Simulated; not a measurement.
Rf2+, configuration [Rn] 5f14 7s2 (the NIST ground configuration). Calculated with a radial shooting solver on a logarithmic mesh with Libxc functionals: scalar-relativistic Kohn-Sham, OLYP, spin-polarised, spherical densities, finite nucleus; Fermi nuclear charge, rms radius 5.95 fm (estimated from 0.836 A^(1/3) + 0.57 fm).

Local quantities along the radius. ELF = 1/(1 + alpha^2) is the electron localisation function; alpha = (tau - tau_W)/tau_unif compares the Pauli kinetic energy density with that of the uniform gas (summed over spins); 4 pi r^2 rho is in e/bohr; -r V(r) is the screened charge that the Kohn-Sham potential of spin up presents (atomic units). tau is taken from the large components.

| r (bohr) | ELF | alpha | 4 pi r^2 rho | -r V(r) |
|---|---|---|---|---|
| 0.0007726 | 1.000 | 0.01623 | 32.40 | 103.4 |
| 0.001055 | 1.000 | 0.01980 | 46.10 | 103.2 |
| 0.001442 | 0.999 | 0.02520 | 63.99 | 102.9 |
| 0.00197 | 0.999 | 0.03389 | 86.02 | 102.4 |
| 0.002691 | 0.998 | 0.04892 | 110.8 | 101.9 |
| 0.003677 | 0.994 | 0.07738 | 134.9 | 101.1 |
| 0.005023 | 0.982 | 0.1371 | 152.5 | 100.1 |
| 0.006862 | 0.929 | 0.2760 | 157.4 | 98.76 |
| 0.009374 | 0.730 | 0.6075 | 148.4 | 97.04 |
| 0.01281 | 0.414 | 1.190 | 136.2 | 94.81 |
| 0.0175 | 0.353 | 1.354 | 142.5 | 92.05 |
| 0.0239 | 0.584 | 0.8447 | 177.8 | 88.60 |
| 0.03265 | 0.749 | 0.5791 | 211.0 | 84.31 |
| 0.04461 | 0.619 | 0.7852 | 197.0 | 79.11 |
| 0.06095 | 0.352 | 1.358 | 168.4 | 72.92 |
| 0.08326 | 0.555 | 0.8954 | 194.5 | 65.83 |
| 0.1137 | 0.683 | 0.6807 | 201.2 | 57.90 |
| 0.1554 | 0.355 | 1.347 | 144.2 | 49.30 |
| 0.2123 | 0.552 | 0.9007 | 152.3 | 40.51 |
| 0.29 | 0.686 | 0.6773 | 137.2 | 32.00 |
| 0.3994 | 0.302 | 1.519 | 67.72 | 24.06 |
| 0.5456 | 0.576 | 0.8586 | 59.78 | 17.36 |
| 0.7454 | 0.579 | 0.8532 | 46.73 | 11.68 |
| 1.018 | 0.475 | 1.052 | 26.10 | 7.608 |
| 1.391 | 0.496 | 1.007 | 12.71 | 5.148 |
| 1.901 | 0.287 | 1.578 | 4.406 | 3.690 |
| 2.597 | 0.236 | 1.797 | 1.535 | 2.985 |
| 3.547 | 0.744 | 0.5861 | 0.5551 | 2.573 |
| 4.846 | 0.972 | 0.1687 | 0.1004 | 2.558 |
| 6.621 | 0.995 | 0.07416 | 0.005391 | 2.368 |

On this mesh the ELF has minima near r = 0.015, 0.061, 0.16, 0.40, 1.0, 2.2 bohr, which separate the shells, and maxima near 0.033 (0.75), 0.11 (0.68), 0.25 (0.70), 0.64 (0.64), 1.4 (0.50).

Self-consistent cycle (total energy in hartree, residual of the potential): 1: -38450.18430, 3e+01; 2: -38471.28691, 1e+01; 3: -38472.81541, 2e+00; 4: -38471.74723, 7e-01; 5: -38471.85882, 1e-01; 6: -38471.87618, 3e-02; 7: -38471.87784, 1e-02; 8: -38471.87785, 2e-03; 9: -38471.87787, 3e-04; 10: -38471.87787, 1e-04; 11: -38471.87787, 2e-06; 12: -38471.87787, 2e-07; 13: -38471.87787, 1e-07; 14: -38471.87787, 3e-08; 15: -38471.87787, 1e-08.

The calculation behind this needed 0.42 s of wall time on one thread (processor not recorded).
